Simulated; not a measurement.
Consider the substitution at a C–Si bond: `OC[SiH]1C[SiH2]1` + `CBO` → `CBOCO` + `C1[SiH2][SiH2]1`.

Program: an electronic-structure code. Geometries: PBE0-D4/def2-TZVP. ΔE: electronic, gas phase. CBS: MP2 limit from def2 TZ/QZ plus the TZ coupled-cluster correction, frozen cores. DFT in def2-TZVPP. B3LYP here is the variant with VWN-RPA as its local correlation; programs differ in this. One conformer a species, not always the lowest. Close contacts that the SMILES don't draw, and that count in the energies: H···Si 1.64 Å in `OC[SiH]1C[SiH2]1`.

`OC[SiH]1C[SiH2]1`:

Z-matrix (Å, degrees):
```
Si
C 1 1.887
Si 1 2.513 2 116.3
C 1 1.824 2 117.5 3 57.4
H 1 1.637 2 109.3 3 -47.7
H 1 1.484 2 114.1 3 -155.2
O 2 1.409 1 113.6 3 -33.4
H 2 1.100 1 109.9 3 93.3
H 2 1.096 1 107.3 3 -151.6
H 3 1.539 1 80.7 2 1.2
H 4 1.087 1 117.2 2 144.8
H 4 1.088 1 113.8 2 11.4
H 7 0.966 2 108.2 1 45.1
```

`CBO`:

Z-matrix (Å, degrees):
```
C
B 1 1.559
H 1 1.096 2 110.2
H 1 1.092 2 113.4 3 122.1
H 1 1.096 2 110.2 3 -115.8
O 2 1.357 1 119.4 3 -122.1
H 2 1.207 1 121.8 3 57.8
H 6 0.960 2 113.1 1 180.0
```

`CBOCO`:

Cartesian coordinates in Å:
```
C -0.811 1.281 -1.486
B -0.409 0.670 -0.111
O 0.562 -0.273 -0.053
C 0.902 -0.902 1.162
O 0.304 -2.147 1.267
H -1.875 1.094 -1.676
H -0.233 0.888 -2.324
H -0.709 2.372 -1.465
H -0.928 1.014 0.922
H 0.544 -0.312 2.009
H 1.996 -0.970 1.180
H 0.656 -2.715 0.575
```

`C1[SiH2][SiH2]1`:

Z-matrix (Å, degrees):
```
C
Si 1 1.897
Si 1 1.897 2 72.6
H 1 1.088 2 117.1 3 112.0
H 1 1.088 2 117.1 3 -112.1
H 2 1.482 1 116.2 3 -111.6
H 2 1.482 1 116.2 3 111.6
H 3 1.482 1 116.2 2 111.6
H 3 1.482 1 116.2 2 -111.6
```

Is it downhill or uphill in electronic energy at CCSD(T)/CBS, and by how much? (An estimate is asked.)

Computed: Uphill: ΔE = +0.05 eV.

What do these levels give: r2SCAN-D4, PBE0-D4, B3LYP, HF/def2-TZVPP, MP2/def2-QZVPP, MP2/CBS(def2)? (An estimate is asked.)

The program gave: r2SCAN-D4 0.01, PBE0-D4 0.08, B3LYP -0.04, HF/def2-TZVPP -0.38, MP2/def2-QZVPP 0.06, MP2/CBS(def2) 0.07 eV.

Largest T1 diagnostic among the species: 0.014.

From PBE to PBE0 (25 % exact exchange), in def2-TZVPP and without D4, ΔE moves by −0.08 eV. The D4 term adds +0.10 eV with B3LYP and +0.05 eV with PBE0; it sums over pairs of atoms, weighted by their polarisabilities, and B3LYP, whose exchange is more repulsive, gets the larger term.

Wall-clock times of runs on species here (8 to 13 atoms): PBE0-D4/def2-TZVPP single point (4 runs), 1.2 to 4.2 s each; r2SCAN-D4/def2-TZVPP single point (4 runs), 2 to 6.5 s each; MP2/def2-QZVPP single point (4 runs), 9 to 34 s each; PBE0-D4/def2-TZVP relaxation (4 runs), 9.5 to 39 s each; PBE0-D4/def2-TZVP vibrational analysis (3 runs), 39 s to 2.1 min each; CCSD(T)/def2-TZVPP single point (4 runs), 17 s to 3.9 min each. They ran on 2 to 4 threads of AMD EPYC 7B13 or Arm Neoverse V1 (where recorded). Some hosts were shared, and the program was a development build.
